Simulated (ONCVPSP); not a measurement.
How hard is this Pd (Z = 46) ONCV potential?

ONCVPSP 4.0.1 input, shortened (lines: element, Z, core and valence counts, functional; n l f; lmax; l rc ep ncon nbas qcut; lloc lpopt rc5 dvloc0; l nproj debl; icmod fcfact rcfact), PBE, scalar-relativistic:

```
  Pd 46.00    6    3        4      upf
    1    0    2.00
    2    0    2.00
    2    1    6.00
    3    0    2.00
    3    1    6.00
    3    2   10.00
    4    0    2.00
    4    1    6.00
    4    2   10.00
    2
    0    1.50    0.00    4    8    6.80
    1    1.75    0.00    4    8    9.40
    2    2.00    0.00    5   10    6.10
    0    5    1.50    0.00
    0    0    1.00
    1    2    2.50
    2    2    1.80
    3    2.00    1.50
```

Task: For each optimised wave give the share of its norm inside rc, the residual kinetic energy above qcut (Ha) and the cutoffs (Ha) for errors of 10, 1, 0.1 and 0.01 mHa per electron.

Result:

```
         wave  norm inside rc  residual KE  10 mHa  1 mHa  0.1 mHa  0.01 mHa
           4s           0.941      1.7e-04    14.4   19.5     31.4      78.8
           4p           0.951      8.3e-09    14.4   18.4     21.8      24.7
p projector 2           0.051      8.8e-09    10.3   14.4     17.8      27.7
           4d           0.768      1.1e-03    15.2   19.4     80.1      95.5
d projector 2           0.118      1.7e-03    15.5   19.9     50.0     107.2
```

The occupied waves need 19 Ha and 80 Ha for 1 and 0.1 mHa. 1 of 4 tests not solved or not reliable.

The ONCVPSP run behind this took 3.5 s of wall time on one thread (processor not recorded).
